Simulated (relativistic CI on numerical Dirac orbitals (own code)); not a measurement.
Sg5+ (6d) in a crystal field

Calculated by Dirac-Coulomb-Breit CI, KLI orbitals optimised for each configuration, model QED, valence Slater integrals scaled by 0.65, one configuration in a parametric crystal field (own radial code).

Field parameters in Wybourne normalisation: D4h B²₀ = −7Ds, B⁴₀ = 21(Dq − Dt), B⁴₄ = 21√(5/14) Dq; Oh B⁴₀ = 21Dq, B⁴₄ = √(5/14) B⁴₀. The field is a parameter set, without covalency.

S is read from ⟨S²⟩ = S(S + 1).

Powder χT (cm³ K mol⁻¹) by Van Vleck's formula, with temperature-independent terms:

| Field | 2 K | 5 K | 10 K | 20 K | 50 K | 100 K | 200 K | 300 K |
| --- | --- | --- | --- | --- | --- | --- | --- | --- |
| D4h, 10Dq = 19700, Ds = -540, Dt = 1080 cm⁻¹ | 0.0612 | 0.0614 | 0.0617 | 0.0623 | 0.0642 | 0.0674 | 0.0737 | 0.0801 |
| D4h, 10Dq = 37400, Ds = 980, Dt = 760 cm⁻¹ | 0.0297 | 0.0302 | 0.031 | 0.0326 | 0.0373 | 0.0453 | 0.0589 | 0.0684 |
| Oh, 10Dq = 18700 cm⁻¹ | 0.128 | 0.128 | 0.128 | 0.128 | 0.129 | 0.131 | 0.135 | 0.139 |
| Oh, 10Dq = 22650 cm⁻¹ | 0.102 | 0.103 | 0.103 | 0.103 | 0.104 | 0.106 | 0.111 | 0.115 |
| Oh, 10Dq = 29400 cm⁻¹ | 0.0726 | 0.0728 | 0.073 | 0.0735 | 0.0748 | 0.0771 | 0.0817 | 0.0862 |

For Oh, 10Dq = 18700 cm⁻¹: what effective moment follows at 300 K?

μ_eff = √(8χT) = 1.05 μB. The ground level has S = 0.50; the spin-only moment for S = 1/2 is 1.73 μB. The difference comes from the orbital moment, spin-orbit mixing of terms and temperature-independent paramagnetism, all larger in this ionic model than in covalent complexes.
